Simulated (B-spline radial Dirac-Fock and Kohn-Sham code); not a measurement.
## Core-level shifts of lawrencium with charge state

Model: multi-electron Dirac-Fock with separately optimised hole states, Breit and Lamb-shift corrections added in first order. Program: a radial atomic solver. Each ion is free and in its tabulated ground configuration. Correlation energy is missing from these numbers.

Reference: Lr, [Rn] 5f14 7s2 7p1, with 3s 7942.1 eV, 4d5/2 1124.6 eV, 5p1/2 436.7 eV, 6s 82.62 eV, 6p3/2 32.97 eV, Kα1 (K-L3) 130599.2 eV, Kβ1 (K-M3) 147086.7 eV, Lα1 (L3-M5) 17478.4 eV. Shifts from it, in eV (a dash: the subshell is empty, belongs to an open shell averaged over j, or its hole state is left out as unreliable):

```csv
ion,configuration,3s,4d5/2,5p1/2,6s,6p3/2,Kα1,Kβ1,Lα1
Lr⁺,[Rn] 5f14 7s2,+6.2,+6.2,+6.1,+6.1,+6.0,+0.03,+0.05,+0.02
Lr²⁺,[Rn] 5f14 7s1,+15.0,+15.0,+15.0,–,+14.5,+0.06,+0.11,+0.04
Lr³⁺,[Rn] 5f14,+24.7,+24.7,+24.6,+24.1,+23.7,+0.16,+0.25,+0.08
Lr⁴⁺,[Rn] 5f13,+45.4,+45.3,+44.8,+41.4,+38.9,-0.31,-0.60,-0.26
Lr⁵⁺,[Rn] 5f12,+67.7,+67.3,+66.3,+59.6,+54.9,-0.83,-1.51,-0.62
Lr⁶⁺,[Rn] 5f11,+91.3,+90.7,+88.9,+78.5,+71.6,-1.39,-2.49,-1.01
Lr⁷⁺,[Rn] 5f10,+116.3,+115.2,+112.6,+98.1,+89.0,-1.98,-3.52,-1.41
```

Over this range M1 (3s) moves by +116.3 eV and Kα1 by -2.0 eV: a line is a difference of two levels that shift in the same direction.

Values without a named source are computed, but for edge energies of neutral atoms, which are taken from tables.
